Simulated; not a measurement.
Values are calculated unless marked as measured or tabulated.
Mc, 115 electrons, occupied as [Rn] 5f14 6d9 7s2 7p3 7d1 (a chosen configuration; the ground configuration is not known). Level of theory: Dirac Kohn-Sham, PBE, spin-unpolarised, spherical densities, finite nucleus; open shells are shared between the two j in proportion to 2j + 1; Fermi nuclear charge, rms radius 6.1 fm (estimated from 0.836 A^(1/3) + 0.57 fm) (a radial shooting solver on a logarithmic mesh with Libxc functionals).

Unscreened Slater integrals over Kohn-Sham orbitals (cm^-1). Large and small components are both included.

\begin{tabular}{lr}
integral & value \\ \hline
F0(7d5/2,7d5/2) & 23518 \\
F2(7d5/2,7d5/2) & 11624 \\
F4(7d5/2,7d5/2) & 7408.0 \\
F0(7d5/2,7d3/2) & 24420 \\
F2(7d5/2,7d3/2) & 11939 \\
G2(7d5/2,7d3/2) & 11901 \\
G4(7d5/2,7d3/2) & 7566.5 \\
F0(7d5/2,7p3/2) & 30805 \\
F2(7d5/2,7p3/2) & 9060.1 \\
G1(7d5/2,7p3/2) & 6863.7 \\
G3(7d5/2,7p3/2) & 4209.7 \\
F0(7d5/2,7p1/2) & 31381 \\
G3(7d5/2,7p1/2) & 1590.1 \\
F0(7d3/2,7d3/2) & 25464 \\
F2(7d3/2,7d3/2) & 12424 \\
F0(7d3/2,7p3/2) & 33300 \\
F2(7d3/2,7p3/2) & 10888 \\
G1(7d3/2,7p3/2) & 9396.8 \\
G3(7d3/2,7p3/2) & 5711.7 \\
F0(7d3/2,7p1/2) & 34101 \\
G1(7d3/2,7p1/2) & 3701.9 \\
F0(7p3/2,7p3/2) & 63011 \\
F2(7p3/2,7p3/2) & 34182 \\
F0(7p3/2,7p1/2) & 70955 \\
G2(7p3/2,7p1/2) & 31098 \\
F0(7p1/2,7p1/2) & 84770 \\
\end{tabular}

Cost: the calculation behind this took 0.24 s of wall time on one thread (processor not recorded).
